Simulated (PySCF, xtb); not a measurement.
Al(H)3(OMe2) (C2H9AlO), SMILES COC.[AlH3] (of its parts, which are bonded in the computed structure), neutral, multiplicity 1.

Harmonic wavenumbers (cm⁻¹) from GFN2-xTB (xtb) at its own minimum, in rising order: 119, 177, 184, 230, 274, 296, 447, 474, 502, 772, 779, 788, 938, 1059, 1116, 1136, 1152, 1216, 1389, 1398, 1444, 1455, 1466, 1476, 1630, 1646, 1647, 2955, 2957, 2963, 2964, 2996, 3025.

Question: What does PBE0-D3(BJ)/def2-SVP run with PySCF give at its own minimum? (The exact figures need the calculation; the answer reports its results.)

Answer: 80, 103, 192, 219, 239, 305, 468, 516, 521, 767, 772, 779, 964, 1121, 1161, 1201, 1207, 1280, 1439, 1460, 1462, 1465, 1474, 1491, 1853, 1872, 1883, 3047, 3052, 3147, 3152, 3201, 3201. Paired by order, the mean absolute difference is 72 cm⁻¹ and the zero-point energies are 61.6 and 64.5 kcal/mol.
